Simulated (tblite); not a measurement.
Compound: C6H10N2S.
Bonds: C1–N2, N2–C3, C3–C4 (aromatic), C4–C5 (aromatic), C5–S6 (aromatic), S6–C7 (aromatic), C7–N8, N8–C9, C3–C7 (aromatic). Hydrogens: H10, H11, H12 on C1; H13 on N2; H14 on C4; H15 on C5; H16 on N8; H17, H18, H19 on C9.

Computed with GFN2-xTB (tblite), gas phase: L-BFGS steps from a force-field or distance-geometry start until the largest atomic force falls under 0.01 eV/Å.

Step 5: E = -734.7677 eV
```
atom  x, y, z in Å  |  force x, y, z in eV/Å
C1     -2.5496   -1.3690   -0.2009    0.040   0.016   0.006
N2     -1.1436   -1.0962   -0.1945    0.070  -0.013  -0.050
C3     -0.6054    0.1612    0.0378    0.065   0.078   0.035
C4     -1.3628    1.3379    0.2755    0.119  -0.012  -0.028
C5     -0.5981    2.4448    0.4643   -0.028  -0.066  -0.011
S6      1.0889    2.0889    0.3620   -0.001  -0.145  -0.018
C7      0.7499    0.4088    0.0574    0.069   0.009   0.002
N8      1.7609   -0.5130   -0.1341    0.026  -0.044  -0.023
C9      3.1630   -0.2049   -0.1037   -0.058   0.041   0.000
H10    -3.0119   -1.1240    0.7620   -0.035   0.017   0.008
H11    -2.6938   -2.4286   -0.3938   -0.070  -0.030  -0.008
H12    -3.0552   -0.7990   -0.9877   -0.057   0.016   0.007
H13    -0.5071   -1.8597   -0.3216   -0.050   0.017   0.033
H14    -2.4363    1.3619    0.2988   -0.024  -0.027   0.003
H15    -0.9132    3.4503    0.6574    0.033  -0.035  -0.006
H16     1.4926   -1.4663   -0.2934   -0.026   0.043   0.015
H17     3.4213    0.5285   -0.8754   -0.014   0.038   0.023
H18     3.4590    0.2039    0.8688   -0.019   0.038  -0.004
H19     3.7316   -1.1160   -0.2864   -0.041   0.058   0.015
```

Step 6: E = -734.7695 eV
```
atom  x, y, z in Å  |  force x, y, z in eV/Å
C1     -2.5509   -1.3689   -0.2012    0.038   0.011   0.007
N2     -1.1439   -1.0975   -0.1967    0.038   0.069  -0.044
C3     -0.6043    0.1601    0.0368    0.051   0.017   0.037
C4     -1.3587    1.3360    0.2763   -0.019  -0.023  -0.045
C5     -0.5949    2.4422    0.4625   -0.019   0.004   0.015
S6      1.0911    2.0849    0.3620    0.020  -0.073  -0.008
C7      0.7501    0.4085    0.0581    0.089  -0.044  -0.014
N8      1.7607   -0.5124   -0.1351    0.019  -0.027  -0.018
C9      3.1617   -0.2035   -0.1029   -0.028   0.045  -0.003
H10    -3.0136   -1.1221    0.7622   -0.011   0.001  -0.011
H11    -2.6954   -2.4297   -0.3937   -0.072   0.011  -0.004
H12    -3.0586   -0.7968   -0.9869   -0.027  -0.013   0.022
H13    -0.5054   -1.8585   -0.3198   -0.042  -0.040   0.027
H14    -2.4334    1.3586    0.2981    0.010  -0.015   0.007
H15    -0.9116    3.4470    0.6569    0.041  -0.032  -0.007
H16     1.4894   -1.4641   -0.2928   -0.012  -0.004   0.009
H17     3.4203    0.5316   -0.8728   -0.016   0.032   0.002
H18     3.4582    0.2087    0.8684   -0.027   0.010   0.002
H19     3.7295   -1.1150   -0.2869   -0.031   0.073   0.025
```

Step 7: E = -734.7708 eV
```
atom  x, y, z in Å  |  force x, y, z in eV/Å
C1     -2.5510   -1.3685   -0.2013    0.014   0.009   0.005
N2     -1.1434   -1.0971   -0.1991    0.011   0.078  -0.049
C3     -0.6024    0.1598    0.0369    0.014  -0.047   0.024
C4     -1.3566    1.3339    0.2759   -0.038   0.036  -0.034
C5     -0.5929    2.4409    0.4616   -0.012  -0.048   0.010
S6      1.0929    2.0808    0.3619    0.027   0.008   0.006
C7      0.7517    0.4075    0.0583    0.064  -0.058  -0.017
N8      1.7611   -0.5126   -0.1361    0.012  -0.006  -0.014
C9      3.1603   -0.2016   -0.1025    0.005   0.039  -0.003
H10    -3.0150   -1.1208    0.7622    0.012  -0.009  -0.020
H11    -2.6979   -2.4301   -0.3937   -0.057   0.047   0.002
H12    -3.0613   -0.7956   -0.9858   -0.001  -0.028   0.031
H13    -0.5052   -1.8584   -0.3181   -0.036  -0.062   0.028
H14    -2.4314    1.3562    0.2978    0.013  -0.012   0.006
H15    -0.9098    3.4442    0.6564    0.035   0.008   0.000
H16     1.4870   -1.4627   -0.2922   -0.001  -0.053   0.002
H17     3.4193    0.5343   -0.8710   -0.019   0.033  -0.014
H18     3.4571    0.2120    0.8681   -0.034  -0.001   0.012
H19     3.7276   -1.1129   -0.2866   -0.009   0.066   0.025
```

Step 8: E = -734.7720 eV
```
atom  x, y, z in Å  |  force x, y, z in eV/Å
C1     -2.5507   -1.3679   -0.2013   -0.011   0.011   0.003
N2     -1.1427   -1.0959   -0.2024   -0.021   0.034  -0.065
C3     -0.6000    0.1593    0.0376   -0.018  -0.066   0.009
C4     -1.3549    1.3328    0.2748   -0.057   0.015  -0.025
C5     -0.5913    2.4385    0.4610    0.022  -0.007   0.016
S6      1.0948    2.0772    0.3618    0.028   0.068   0.017
C7      0.7539    0.4059    0.0582    0.015  -0.047  -0.013
N8      1.7620   -0.5133   -0.1373   -0.004  -0.010  -0.017
C9      3.1590   -0.1992   -0.1021    0.031   0.032  -0.003
H10    -3.0160   -1.1198    0.7618    0.032  -0.011  -0.014
H11    -2.7013   -2.4297   -0.3937   -0.033   0.065   0.005
H12    -3.0638   -0.7951   -0.9843    0.014  -0.028   0.028
H13    -0.5060   -1.8594   -0.3159   -0.034  -0.063   0.036
H14    -2.4297    1.3538    0.2977    0.015  -0.010   0.003
H15    -0.9074    3.4420    0.6559    0.035   0.013   0.000
H16     1.4850   -1.4625   -0.2916    0.019  -0.075   0.000
H17     3.4180    0.5373   -0.8698   -0.021   0.035  -0.025
H18     3.4555    0.2150    0.8682   -0.037  -0.002   0.024
H19     3.7257   -1.1098   -0.2859    0.025   0.045   0.019
```

**Question.** Estimate the geometry and energy of step 9. (The exact step hangs on the optimiser's Hessian estimate; all steps are aligned on step 8, rigid shifts and turns removed.)

**Answer.** E = -734.7734 eV, largest force 0.101 eV/Å
```
atom  x, y, z in Å  |  force x, y, z in eV/Å
C1     -2.5503   -1.3670   -0.2012   -0.030   0.012   0.001
N2     -1.1422   -1.0945   -0.2074   -0.048  -0.022  -0.086
C3     -0.5976    0.1581    0.0387   -0.036  -0.061  -0.009
C4     -1.3537    1.3313    0.2729   -0.018   0.015  -0.003
C5     -0.5893    2.4362    0.4608    0.036  -0.007   0.012
S6      1.0973    2.0743    0.3621    0.014   0.084   0.021
C7      0.7565    0.4034    0.0579   -0.049  -0.007   0.000
N8      1.7630   -0.5147   -0.1391   -0.007  -0.014  -0.021
C9      3.1580   -0.1958   -0.1019    0.032   0.015  -0.003
H10    -3.0164   -1.1190    0.7612    0.045  -0.005   0.010
H11    -2.7056   -2.4280   -0.3937   -0.007   0.059   0.006
H12    -3.0663   -0.7950   -0.9823    0.018  -0.010   0.009
H13    -0.5079   -1.8614   -0.3127   -0.030  -0.058   0.048
H14    -2.4280    1.3512    0.2976    0.000  -0.005  -0.002
H15    -0.9041    3.4397    0.6554    0.030   0.028   0.003
H16     1.4834   -1.4635   -0.2909    0.045  -0.082   0.000
H17     3.4163    0.5414   -0.8690   -0.023   0.035  -0.027
H18     3.4529    0.2181    0.8687   -0.039   0.004   0.033
H19     3.7242   -1.1054   -0.2847    0.067   0.018   0.008
```

The energy changes by -0.0013 eV. The first-order estimate −F·Δx gives -0.0018 eV and the mean of the old and new forces, exact on a quadratic surface, -0.0013 eV. The step makes an angle of 61° with the force vector and moves no atom by more than 0.005 Å.

The cost below is that of the whole relaxation. Hardware: one thread, Arm Neoverse V1 (aarch64), shared host with 32 logical CPUs at a one-minute load of 17. Cost: 1.1 s wall.
